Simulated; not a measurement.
The numbers below are computed, except where a source is named.
Fr2+, configuration [Hg] 6p5. Level of theory: scalar-relativistic Kohn-Sham, PBEsol, spin-polarised, spherical densities, point nucleus; open shells are filled with parallel spins first (spin-orbit coupling, left out, can overturn this in heavy ions); hard spherical wall at 8 bohr (a radial shooting solver on a logarithmic mesh with Libxc functionals).

Local quantities along the radius. ELF = 1/(1 + alpha^2) is the electron localisation function; alpha = (tau - tau_W)/tau_unif compares the Pauli kinetic energy density with that of the uniform gas (summed over spins). tau is taken from the large components.

| r (bohr) | ELF | alpha |
|---|---|---|
| 0.0006725 | 1.000 | 0.01912 |
| 0.0009114 | 1.000 | 0.02087 |
| 0.001235 | 0.999 | 0.02345 |
| 0.001661 | 0.999 | 0.02727 |
| 0.002251 | 0.999 | 0.03342 |
| 0.00305 | 0.998 | 0.04367 |
| 0.004134 | 0.996 | 0.06192 |
| 0.005602 | 0.991 | 0.09741 |
| 0.007593 | 0.971 | 0.1739 |
| 0.01021 | 0.892 | 0.3471 |
| 0.01383 | 0.638 | 0.7525 |
| 0.01875 | 0.363 | 1.325 |
| 0.02541 | 0.392 | 1.246 |
| 0.03444 | 0.646 | 0.7408 |
| 0.04667 | 0.739 | 0.5943 |
| 0.06326 | 0.523 | 0.9554 |
| 0.08505 | 0.356 | 1.345 |
| 0.1153 | 0.627 | 0.7717 |
| 0.1562 | 0.660 | 0.7172 |
| 0.2117 | 0.302 | 1.519 |
| 0.2869 | 0.583 | 0.8465 |
| 0.3889 | 0.694 | 0.6639 |
| 0.5228 | 0.365 | 1.319 |
| 0.7085 | 0.498 | 1.004 |
| 0.9603 | 0.638 | 0.7540 |
| 1.301 | 0.380 | 1.277 |
| 1.764 | 0.527 | 0.9469 |
| 2.39 | 0.725 | 0.6152 |
| 3.214 | 0.494 | 1.012 |
| 4.356 | 0.069 | 3.667 |
| 5.903 | 0.001 | 29.79 |

On this mesh the ELF has minima near r = 0.022, 0.085, 0.21, 0.61, 1.3 bohr, which separate the shells, and maxima near 0.047 (0.74), 0.13 (0.71), 0.33 (0.71), 0.82 (0.65), 2.4 (0.73).

Self-consistent cycle (total energy in hartree, residual of the potential): 1: -24235.64008, 2e+01; 2: -24249.06173, 9e+00; 3: -24251.69171, 1e+00; 4: -24251.44667, 4e-01; 5: -24251.46201, 5e-02; 6: -24251.46939, 3e-03; 7: -24251.46950, 1e-03; 8: -24251.46949, 6e-05; 9: -24251.46949, 2e-05; 10: -24251.46949, 6e-06; 11: -24251.46949, 2e-07; 12: -24251.46949, 7e-08; 13: -24251.46949, 1e-08.

The calculation behind this took 0.42 s (wall time) on one thread (processor not recorded).
